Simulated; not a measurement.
Born–Oppenheimer molecular dynamics of H$_{7}$N$_{3}$Si (11 atoms, charge 0, multiplicity 1). It starts at the highest image of a converged band. Of that band: Beside the main top the profile has a ripple of under 15 meV (maxima at images 2, 5), which may be a very shallow well or noise. Neighbouring images differ by up to 2.2 eV, so the band resolves the path poorly. A vibrational analysis at the climbing image gives one clearly imaginary mode, 1366i cm⁻¹: a first-order saddle point.

The calculation used RKS PBE-D4/6-31G*.

```json
{
 "ensemble": "NVE (velocity Verlet)",
 "time step": "0.5 fs",
 "steps asked": "200",
 "starting velocities drawn for": "100 K",
 "seed": "2192"
}
```

Frames 5 fs apart, positions in Å, forces in eV/Å.

Velocities at 10 fs (Å/ps):

```
Si -2.38 0.32 1.23
H 62.46 -11.36 -56.15
N 0.85 0.65 4.57
H -4.53 -4.40 13.62
H -1.83 9.44 -8.34
N 1.41 -0.06 -1.44
H -2.88 -2.61 1.90
H -6.10 -11.94 -1.86
N -1.08 -0.47 -1.98
H 0.67 5.37 9.16
H 2.05 4.75 -8.58
```

```xyz
11
Properties=species:S:1:pos:R:3:forces:R:3 time_fs=10 energy_less_start_eV=-0.335 T=387
Si -0.274 0.045 0.372 -2.64 0.67 0.33
H 1.208 -0.203 1.399 1.26 -0.54 -0.19
N 1.634 0.053 0.416 1.13 0.03 0.73
H 2.190 -0.676 -0.065 -0.06 -0.11 0.12
H 2.208 0.887 0.616 -0.08 0.18 -0.36
N -0.624 1.288 -0.866 -0.13 -0.37 -0.53
H -1.645 1.376 -0.956 0.15 0.05 -0.09
H -0.258 2.227 -0.734 0.12 0.25 0.20
N -0.632 -1.443 -0.478 0.12 -0.20 -0.20
H -1.218 -2.100 0.037 0.06 -0.05 -0.03
H -0.831 -1.477 -1.484 0.07 0.08 0.02
11
Properties=species:S:1:pos:R:3:forces:R:3 time_fs=15 energy_less_start_eV=-0.718 T=714
Si -0.298 0.049 0.381 -2.09 0.22 1.05
H 1.591 -0.380 1.379 0.14 0.85 -0.14
N 1.653 0.062 0.428 0.98 -1.40 1.19
H 2.179 -0.706 -0.026 0.25 0.39 -1.05
H 2.188 0.938 0.533 0.18 -0.02 -0.20
N -0.619 1.282 -0.879 0.66 0.42 -0.52
H -1.634 1.367 -0.957 -0.18 0.08 -0.13
H -0.259 2.240 -0.714 -0.20 -0.46 0.06
N -0.636 -1.446 -0.491 0.45 0.24 0.06
H -1.210 -2.082 0.062 -0.05 -0.17 -0.32
H -0.818 -1.456 -1.499 -0.13 -0.15 -0.01
11
Properties=species:S:1:pos:R:3:forces:R:3 time_fs=20 energy_less_start_eV=-0.893 T=867
Si -0.340 0.055 0.397 -1.24 -0.16 1.16
H 1.956 -0.420 1.426 -0.91 1.57 -1.96
N 1.697 0.051 0.449 2.05 -1.77 1.58
H 2.197 -0.639 -0.176 -0.44 0.73 -0.26
H 2.194 0.973 0.403 -0.15 -0.48 0.05
N -0.607 1.278 -0.901 0.01 -0.36 -0.53
H -1.633 1.372 -0.988 0.29 -0.06 -0.12
H -0.279 2.211 -0.671 0.15 0.46 0.19
N -0.632 -1.445 -0.504 0.26 0.21 -0.03
H -1.211 -2.101 0.021 0.01 -0.14 -0.18
H -0.829 -1.462 -1.512 -0.01 -0.01 0.10
11
Properties=species:S:1:pos:R:3:forces:R:3 time_fs=25 energy_less_start_eV=-0.995 T=952
Si -0.393 0.060 0.424 -0.85 -0.39 0.85
H 2.253 -0.248 1.321 0.01 -0.85 0.41
N 1.764 0.022 0.475 0.44 1.09 -2.00
H 2.127 -0.439 -0.383 -0.09 -0.89 0.59
H 2.169 0.944 0.281 -0.31 0.83 0.26
N -0.590 1.273 -0.930 1.04 0.53 0.28
H -1.601 1.367 -1.051 -0.24 -0.06 -0.20
H -0.293 2.220 -0.597 -0.23 -0.56 -0.23
N -0.625 -1.442 -0.516 -0.13 -0.02 0.05
H -1.207 -2.149 -0.059 0.19 0.03 0.15
H -0.842 -1.467 -1.516 0.17 0.28 -0.15
11
Properties=species:S:1:pos:R:3:forces:R:3 time_fs=30 energy_less_start_eV=-0.899 T=872
Si -0.454 0.061 0.457 -0.39 -0.53 0.01
H 2.502 -0.254 1.305 -1.42 0.11 -2.16
N 1.842 0.013 0.467 0.96 1.56 0.03
H 2.038 -0.408 -0.466 0.37 -0.70 0.89
H 2.069 1.020 0.236 -0.15 -0.70 0.63
N -0.561 1.271 -0.957 0.02 -0.78 0.38
H -1.580 1.345 -1.158 0.44 -0.12 -0.11
H -0.334 2.178 -0.556 0.07 0.64 0.07
N -0.619 -1.437 -0.528 -0.20 0.34 -0.04
H -1.164 -2.196 -0.112 0.15 -0.02 0.12
H -0.818 -1.412 -1.539 0.16 0.20 0.17
11
Properties=species:S:1:pos:R:3:forces:R:3 time_fs=35 energy_less_start_eV=-0.982 T=940
Si -0.517 0.058 0.490 -0.08 -0.55 -0.73
H 2.651 -0.324 1.060 0.00 0.34 0.67
N 1.921 0.029 0.447 -0.79 -1.20 0.26
H 2.015 -0.530 -0.392 -0.16 0.28 -0.83
H 1.953 1.018 0.302 0.70 0.92 -0.51
N -0.526 1.262 -0.974 0.68 0.12 1.48
H -1.499 1.297 -1.299 -0.15 -0.06 -0.22
H -0.381 2.203 -0.531 -0.16 -0.52 -0.50
N -0.616 -1.427 -0.539 -0.04 0.82 0.71
H -1.085 -2.243 -0.141 0.06 -0.01 -0.21
H -0.762 -1.316 -1.543 -0.05 -0.14 -0.11
11
Properties=species:S:1:pos:R:3:forces:R:3 time_fs=40 energy_less_start_eV=-0.881 T=856
Si -0.582 0.051 0.518 0.27 -0.20 -1.14
H 2.815 -0.336 0.995 -1.48 1.14 -0.64
N 1.985 0.037 0.420 0.66 -0.62 0.83
H 1.967 -0.574 -0.420 -0.16 1.12 0.02
H 1.980 1.080 0.284 0.64 -1.37 -0.46
N -0.485 1.249 -0.971 -0.49 -1.11 0.76
H -1.401 1.231 -1.475 0.60 -0.15 0.17
H -0.448 2.187 -0.584 0.06 0.63 0.13
N -0.615 -1.403 -0.540 -0.16 0.77 0.28
H -0.991 -2.294 -0.211 0.03 0.07 -0.15
H -0.711 -1.250 -1.553 0.02 -0.27 0.19
11
Properties=species:S:1:pos:R:3:forces:R:3 time_fs=45 energy_less_start_eV=-1.027 T=980
Si -0.644 0.042 0.536 0.49 0.38 -1.16
H 2.890 -0.201 0.937 -0.32 -0.53 -0.51
N 2.042 0.036 0.398 -0.47 0.00 1.12
H 1.895 -0.426 -0.485 0.40 -0.87 -0.40
H 2.141 0.993 0.152 0.04 1.54 -0.32
N -0.448 1.224 -0.950 -0.13 0.30 1.42
H -1.208 1.129 -1.634 0.02 -0.20 -0.09
H -0.509 2.226 -0.644 0.11 -0.80 -0.16
N -0.616 -1.367 -0.535 -0.32 -0.08 0.01
H -0.889 -2.325 -0.307 0.03 0.17 0.30
H -0.655 -1.237 -1.546 0.14 0.08 -0.21
11
Properties=species:S:1:pos:R:3:forces:R:3 time_fs=50 energy_less_start_eV=-0.923 T=892
Si -0.703 0.036 0.544 0.68 0.86 -1.12
H 3.001 -0.212 0.857 -1.15 -0.32 -1.00
N 2.083 0.048 0.380 0.85 1.92 -1.14
H 1.915 -0.403 -0.562 0.57 -0.38 1.26
H 2.306 1.031 -0.004 -0.56 -1.15 0.95
N -0.416 1.197 -0.909 -0.56 -1.26 0.23
H -0.970 0.988 -1.774 0.45 0.08 0.68
H -0.549 2.176 -0.714 -0.10 0.73 0.23
N -0.623 -1.332 -0.532 -0.25 -0.68 -0.82
H -0.781 -2.321 -0.340 -0.05 0.11 0.42
H -0.567 -1.214 -1.555 0.12 0.10 0.30
11
Properties=species:S:1:pos:R:3:forces:R:3 time_fs=55 energy_less_start_eV=-0.971 T=933
Si -0.755 0.038 0.542 0.67 0.93 -0.91
H 3.034 -0.353 0.644 -0.41 0.67 0.61
N 2.126 0.086 0.348 0.94 -2.34 1.27
H 2.019 -0.498 -0.467 -0.99 -0.24 -1.02
H 2.377 0.969 -0.010 0.34 1.90 -0.71
N -0.393 1.158 -0.860 -0.48 0.91 0.97
H -0.654 0.855 -1.803 -0.02 0.10 -0.02
H -0.598 2.177 -0.757 0.14 -0.86 -0.09
N -0.633 -1.308 -0.539 -0.21 -0.86 0.08
H -0.686 -2.292 -0.282 -0.07 -0.01 0.03
H -0.452 -1.173 -1.531 0.10 -0.20 -0.21
11
Properties=species:S:1:pos:R:3:forces:R:3 time_fs=60 energy_less_start_eV=-0.850 T=830
Si -0.802 0.047 0.533 0.44 0.47 -0.44
H 3.094 -0.396 0.599 -1.02 1.30 0.11
N 2.177 0.103 0.319 1.79 -0.95 -0.58
H 1.954 -0.574 -0.469 -0.33 1.46 0.38
H 2.451 1.070 -0.076 -0.48 -1.89 0.28
N -0.377 1.126 -0.799 -0.07 -0.29 -0.58
H -0.330 0.762 -1.777 -0.06 0.41 0.72
H -0.632 2.094 -0.804 -0.16 0.91 0.03
N -0.647 -1.299 -0.548 0.03 -1.00 -0.03
H -0.604 -2.262 -0.214 -0.02 -0.04 -0.21
H -0.318 -1.180 -1.518 -0.13 -0.38 0.32
11
Properties=species:S:1:pos:R:3:forces:R:3 time_fs=65 energy_less_start_eV=-0.845 T=824
Si -0.846 0.060 0.520 -0.10 -0.47 0.31
H 3.119 -0.274 0.649 -0.13 -0.53 -0.39
N 2.241 0.106 0.283 -0.22 -0.80 1.85
H 1.800 -0.417 -0.446 -0.01 -1.15 -0.44
H 2.462 0.956 -0.139 0.44 2.36 -0.80
N -0.365 1.100 -0.745 -0.20 2.41 -0.93
H -0.014 0.747 -1.638 -0.11 0.11 -0.14
H -0.670 2.088 -0.843 0.37 -0.65 0.21
N -0.661 -1.307 -0.555 0.18 -1.21 0.46
H -0.532 -2.248 -0.182 -0.14 -0.15 0.09
H -0.206 -1.260 -1.468 -0.08 0.08 -0.23
```

Of the whole run (100 fs, mean temperature of the second half 763 K): The conserved energy stayed within 0.49 meV per atom of its start (net change -0.067 meV per atom), so the integration is sound. The kinetic energy rose, since the run started high on the potential surface and went downhill. It ends in pieces (H3N + H4N2Si), so much of that is their flight and rotation, not heat. A run of 0.1 ps of so small a system gives no equilibrium averages. The orbitals stay closed-shell, which can raise the energy where a bond breaks towards radicals; this wasn't checked here.

Run time: 8.5 min on 1 thread of Arm Neoverse V1, on a shared host, peak memory 0.11 GiB.
